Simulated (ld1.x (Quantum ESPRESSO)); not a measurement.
# radium, TM: configuration errors across variants

ld1.x (Quantum ESPRESSO) 7.5 input, shortened:

```
&input
   title='Ra', zed=88., rel=1, dft='PBE', iswitch=3,
   config='[Rn] 6d0 7s1.75 7p0.25'
 /
 &inputp
   pseudotype=2, tm=.true., lloc=-2, rcloc=2.80,
   nlcc=.true., new_core_ps=.true., rcore=2.25
 /
3
7S  1  0   1.75   0.00  3.55  3.55  0.0
7P  2  1   0.25   0.00  3.40  3.40  0.0
6D  3  2   0.00   0.00  4.20  4.20  0.0
 &test
   configts(1)='6d0 7s1.75 7p0.25'
 /
```

All-electron excitation energies from the reference (eV): (1) 6d0 7s2 7p0 -0.572; (2) 6d0 7s1 7p0 4.873; (3) 6d0 7s1.5 7p0 1.597; (4) 6d0.5 7s1.5 7p0 0.415; (5) 6d0 7s1 7p1 1.769; (6) 6d1 7s1 7p0 1.409.

Tests that are not counted but printed errors over 1 eV. “base”: 6d0 7s0 7p1 (solver errors, printed error -1.8 eV). “core correction none”: 6d0 7s1 7p1 (solver errors, printed error -6.5 eV); 6d0 7s0 7p1 (solver errors, printed error -1.3 eV). “core correction Bessel-smoothed model core inside 1.50 bohr”: 6d0 7s0 7p1 (solver errors, printed error -1.8 eV). “core correction Bessel-smoothed model core inside 1.98 bohr”: 6d0 7s0 7p1 (solver errors, printed error -1.8 eV). “core correction Bessel-smoothed model core inside 2.28 bohr”: 6d0 7s0 7p1 (solver errors, printed error -1.8 eV).

A true bound ghost makes a file unfit for plane-wave use even where its test errors are small: the radial tests pick states by their node count and pass the ghost by. Where a test does run into it, the solver fails or the error is huge.

Errors AE − PS in meV (a dash: test not solved or not reliable):

```tsv
change	(1)	(2)	(3)	(4)	(5)	(6)	bound ghosts
base	-0.8	-16	-2.7	-7.8	-2.0	-21	p, s
core correction none	+5.6	+9.0	+3.8	+55	–	+126	p, s
core correction Bessel-smoothed model core inside 1.50 bohr	-0.8	-16	-2.7	-7.8	-2.4	-21	p, s
core correction Bessel-smoothed model core inside 1.98 bohr	-0.8	-16	-2.7	-7.8	-2.1	-21	p, s
core correction Bessel-smoothed model core inside 2.28 bohr	-0.8	-16	-2.7	-7.8	-2.0	-21	p, s
core correction Bessel-smoothed model core inside 3.18 bohr	-0.8	-16	-2.6	-7.7	-1.0	-20	p, s
core correction Bessel-smoothed model core inside 3.50 bohr	-0.7	-16	-2.6	-7.4	+0.6	-19	p, s
core correction Bessel-smoothed model core inside 4.14 bohr	-0.5	-12	-2.2	-5.5	+6.2	-13	p, s
```

(1) Give the same row for: core correction Bessel-smoothed model core inside 2.70 bohr.

## Answers

(1) -0.8, -16, -2.7, -7.9, -1.7, -21; bound ghosts: p, s. Not counted: 6d0 7s0 7p1 (solver errors, printed error -1.8 eV).

Run times: 9 timed runs behind this took 2.1 to 3.1 s of wall time each (median 2.1 s), on one thread (processor not recorded).
